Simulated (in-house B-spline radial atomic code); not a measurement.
# The curium ion Cm²⁺: [Kr] 4d10 4f14 5s1 (5p1/2)1 (5p3/2)4 5d10 5f7 6s2 6p6 6d1 7s2 (with a hole in an inner shell)

All numbers are computed (Dirac-Kohn-Sham PBE0, spherical fractional occupations; Fermi nucleus of rms radius 5.81532 fm) with a B-spline radial code for spherical atoms, not measured.

Effective charges: Z_r = [3n² - l(l+1)]/(2<r>) from the radius, Z_e = n√(-2ε) from the energy, and Slater's rules. Values are occupation-weighted means over j. An effective charge above Z reflects the relativistic contraction of the inner shells.

```csv
shell,electrons,ε (eV),<r> (bohr),Z_r,Z_e,Slater
1s,2,-128630,0.01281,117.10,97.23,95.70
2s,2,-24513,0.0529,113.43,84.89,91.85
2p,6,-20531,0.04974,100.52,77.69,91.85
3s,2,-6333.1,0.1379,97.87,64.72,84.75
3p,6,-5215.1,0.1421,87.97,58.73,84.75
3d,10,-4113.6,0.1312,80.05,52.16,74.85
4s,2,-1702.6,0.2986,80.39,44.75,68.25
4p,6,-1330.4,0.3207,71.72,39.55,68.25
4d,10,-921.12,0.3345,62.79,32.91,56.85
4f,14,-524.63,0.3269,55.06,24.84,45.45
5s,1,-416.44,0.6113,61.35,27.66,39.05
5p,5,-288.27,0.6917,52.77,23.01,39.05
5d,10,-160.85,0.7896,43.69,17.19,26.85
6s,2,-85.476,1.301,41.52,15.04,14.00
6p,6,-52.812,1.564,33.88,11.82,14.00
5f,7,-36.093,1.082,29.12,8.14,17.90
7s,2,-19.879,3.056,24.05,8.46,5.00
6d,1,-18.828,2.303,22.15,7.06,5.00
```

The least bound orbital is 6d5/2 at -18.4 eV, while the most diffuse is 7s1/2 (<r> = 3.056 bohr against 2.341 bohr): energy order and size order differ. The part-filled 5s shell lies below the filled 7s shell in orbital energy.

For the 1s electron the small component carries 14.1 % of the norm, the zero-frequency Breit interaction raises the level by 593.5 eV, self-energy by 417.6 eV, and vacuum polarisation lowers it by 111.1 eV.

Caution: exact exchange at fractional occupations of open shells leaves self-interaction of up to several eV.

The calculation behind this took 3 s of wall time on one thread (processor not recorded).
